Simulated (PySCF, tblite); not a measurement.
Isomers of C7H9NOS. Computed values, GFN2-xTB/tblite, gas phase, harmonic and unscaled. The method is semi-empirical: single wavenumbers can be off by several per cent or more. Modes of hydrogen on sulfur can be 10 to 20 % off. One conformer each.

Electronic energies: PBE0/pcSseg-1 single points on the GFN2-xTB geometries (PySCF, gas phase).

```json
{"SMILES": "CN(C)C(=S)c1ccco1", "electronic energy, lowest = 0 (kJ/mol)": "0.0"}
{"SMILES": "C#C[C@@]1(S)CCNC(=O)C1", "electronic energy, lowest = 0 (kJ/mol)": "50.9"}
{"SMILES": "C=NCc1cc(SC)co1", "electronic energy, lowest = 0 (kJ/mol)": "83.3"}
{"SMILES": "C#C[C@@H]1CNC(=O)[C@@H]1SC", "electronic energy, lowest = 0 (kJ/mol)": "67.2"}
{"SMILES": "C=C1[C@@H](C#N)[C@@H](C)C[S@@]1=O", "electronic energy, lowest = 0 (kJ/mol)": "162.5"}
{"SMILES": "C#C[C@@H]1CNC(=O)[C@H]1SC", "electronic energy, lowest = 0 (kJ/mol)": "63.2"}
{"SMILES": "C=CCc1ncc(CO)s1", "electronic energy, lowest = 0 (kJ/mol)": "25.3"}
```

**Question.** How do GFN2-xTB zero-point energies change the relative energies?

**Answer.** 
```
                           SMILES  ZPE (kJ/mol)  of it from modes above 1550 cm⁻¹  electronic (kJ/mol)  with ZPE, lowest = 0 (kJ/mol)  lowest mode (cm⁻¹)  rings
                CN(C)C(=S)c1ccco1         384.9                             174.0                  0.0                            0.0                  40      1
                  C=CCc1ncc(CO)s1         380.2                             185.9                 25.3                           20.5                  23      1
           C#C[C@@]1(S)CCNC(=O)C1         375.5                             185.9                 50.9                           41.5                  60      1
        C#C[C@@H]1CNC(=O)[C@H]1SC         378.9                             190.7                 63.2                           57.1                  52      1
       C#C[C@@H]1CNC(=O)[C@@H]1SC         378.8                             190.4                 67.2                           61.1                  66      1
                  C=NCc1cc(SC)co1         377.8                             183.7                 83.3                           76.1                  21      1
C=C1[C@@H](C#N)[C@@H](C)C[S@@]1=O         380.9                             187.5                162.5                          158.4                  35      1
```

The zero-point energies span 9.4 kJ/mol, from `C#C[C@@]1(S)CCNC(=O)C1` to `CN(C)C(=S)c1ccco1`. The order is unchanged.

**Question.** And how do the electronic energies of GFN2-xTB itself compare?

**Answer.** `CN(C)C(=S)c1ccco1` 0.0; `C=CCc1ncc(CO)s1` 101.6; `C#C[C@@]1(S)CCNC(=O)C1` 113.9; `C#C[C@@H]1CNC(=O)[C@H]1SC` 126.0; `C#C[C@@H]1CNC(=O)[C@@H]1SC` 132.3; `C=NCc1cc(SC)co1` 119.4; `C=C1[C@@H](C#N)[C@@H](C)C[S@@]1=O` 186.7 kJ/mol, lowest = 0. Against the energies above, taken from the same isomer `CN(C)C(=S)c1ccco1`, the largest difference is 76.3 kJ/mol.

**Question.** What do entropy and thermal enthalpy add at 298.15 K and 1 bar (rigid rotor, harmonic oscillator, one conformer each)?

**Answer.** 
| SMILES | point group | symmetry number | S (J/(mol K)) | H − H(0) (kJ/mol) | ZPE + H − H(0) − TS (kJ/mol) |
| --- | --- | --- | --- | --- | --- |
| CN(C)C(=S)c1ccco1 | C1 | 1 | 427.4 | 29.85 | 287.3 |
| C#C[C@@]1(S)CCNC(=O)C1 | C1 | 1 | 420.8 | 30.49 | 280.6 |
| C#C[C@@H]1CNC(=O)[C@H]1SC | C1 | 1 | 431.6 | 31.27 | 281.5 |
| C#C[C@@H]1CNC(=O)[C@@H]1SC | C1 | 1 | 428.4 | 31.16 | 282.2 |
| C=C1[C@@H](C#N)[C@@H](C)C[S@@]1=O | C1 | 1 | 422.1 | 30.12 | 285.1 |

Not tabulated: `C=CCc1ncc(CO)s1` (lowest mode only 23 cm⁻¹); `C=NCc1cc(SC)co1` (lowest mode only 21 cm⁻¹).

Wall time of the runs with 19 atoms in the input: PBE0/pcSseg-1 NMR shielding in PySCF (7 runs), 45 to 79 s each. They ran on one thread of various Arm Neoverse processors. The hosts were shared with other jobs, which can slow a run.
